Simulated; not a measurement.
Starting geometry of a relaxation: ZnHF, start shape: bent 120.

```xyz
3

Zn     0.0735     0.0000    -0.5422
H      1.3719     0.0000     0.2074
F     -1.4454     0.0000     0.3348
```
Charge 0, spin multiplicity 1.

Task: Describe the outcome of relaxing it with Hartree-Fock/def2-TZVP, restricted.

Result: After 8 energy evaluations the energy has fallen by 0.87 eV and the intended bonds are there, in a shape that is linear. The end point (C∞v): minimum.

Final geometry:
```xyz
3

Zn     0.0710     0.0000    -0.0036
H      1.6130     0.0000    -0.0828
F     -1.6840     0.0000     0.0864
```

Bonds are judged by distance (1.2 times the sum of covalent radii, 1.32 for bridging hydrogen, 1.5 where pieces are held stiffly; atoms across a flat four-ring of two O, N, S or halogen bridges, and doubly bridged s-block atoms, are not joined).
